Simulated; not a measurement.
Values are calculated unless marked as measured or tabulated.
Species: No82+. Configuration: [Ar] 3d2. Level of theory: scalar-relativistic Kohn-Sham, SCAN, spin-polarised, spherical densities, finite nucleus; open shells are filled with parallel spins first (spin-orbit coupling, left out, can overturn this in heavy ions); meta-GGA in the generalised Kohn-Sham scheme; Fermi nuclear charge, rms radius 5.9 fm (estimated from 0.836 A^(1/3) + 0.57 fm) (a radial shooting solver on a logarithmic mesh with Libxc functionals).

Normalised radial functions P(r) = r R(r), r in bohr:

r	3p down
0.0006788	0.0186
0.0008425	0.0260
0.001037	0.0360
0.001287	0.0503
0.001598	0.0703
0.001983	0.0980
0.002442	0.1346
0.00303	0.1864
0.003761	0.2569
0.00463	0.3475
0.005747	0.4713
0.007132	0.6313
0.008781	0.8234
0.0109	1.0617
0.01353	1.3302
0.01679	1.6024
0.02067	1.8232
0.02565	1.9362
0.03184	1.8337
0.0392	1.4372
0.04865	0.6597
0.06038	-0.4466
0.07434	-1.6350
0.09226	-2.6638
0.1145	-3.1251
0.1421	-2.8510
0.175	-2.0606
0.2172	-1.1190
0.2695	-0.4384
0.3318	-0.1227
0.4118	-0.0205

3p down: eigenvalue -12386.7 eV, 1 radial node at r = 0.0557 bohr, <r> = 0.125 bohr, 90 % of the charge inside 0.186 bohr.

Empty levels of this run are not shown, since the potential may be unsettled where no density lies.

Time and hardware: the calculation behind this took 0.15 s of wall time on one thread (processor not recorded).
